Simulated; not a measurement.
Consider the silylene formation by 1,1-elimination: `O[SiH2]C[SiH](O)Cl` → `C[SiH2]O` + `O[Si]Cl`.

Calculated with an electronic-structure code (gas phase, PBE0-D4/def2-TZVP geometries, no zero-point term in ΔE). CBS: MP2 limit from def2 TZ/QZ plus the TZ coupled-cluster correction, frozen cores. This one scheme is used for every species. Functionals use def2-TZVPP. B3LYP here is the variant with VWN-RPA as its local correlation; programs differ in this. One conformer a species, not always the lowest.

```csv
level,ΔE (kcal/mol),difference from CCSD(T)/CBS
PBE-D4,36.8,-3.2
B3LYP-D4,36.8,-3.2
ωB97X-V,41.6,1.6
ωB97M-V,37.5,-2.5
B2PLYP,35.5,-4.5
r2SCAN,41.2,1.2
HF/def2-TZVPP,35.4,-4.6
MP2/def2-TZVPP,42.6,2.6
SCS-MP2/def2-TZVPP,39.7,-0.3
CCSD/def2-TZVPP,38.4,-1.6
CCSD(T)/def2-TZVPP,39.0,-1.0
MP2/def2-QZVPP,43.2,3.2
SCS-MP2/def2-QZVPP,40.4,0.4
HF/CBS(def2),35.3,-4.7
MP2/CBS(def2),43.6,3.6
CCSD/CBS(def2),39.4,-0.6
CCSD(T)/CBS,40.0,0
```

Largest T1 diagnostic among the species: 0.014.

In def2-TZVPP, CCSD(T) changes the Hartree–Fock value by +3.5 kcal/mol (the triples alone add +0.6 kcal/mol) and MP2 changes it by +7.2 kcal/mol. From PBE to PBE0 (25 % exact exchange), in def2-TZVPP and without D4, ΔE moves by +4.8 kcal/mol.

CCSD(T)/CBS has its own doubt, a few kJ/mol and more with outer-core shells, so smaller differences from it don't rank the levels.

Wall-clock times of runs on species here (4 to 13 atoms): PBE0-D4/def2-TZVPP single point (3 runs), 1.1 to 8 s each on 2 threads, plus one NVIDIA H100 GPU for one of the runs; PBE0-D4/def2-TZVP vibrational analysis (2 runs), 26 s to 2.1 min each on 2 threads. The processor was AMD EPYC 7R13 (where recorded). Some hosts and some GPUs were shared, and the program was a development build.
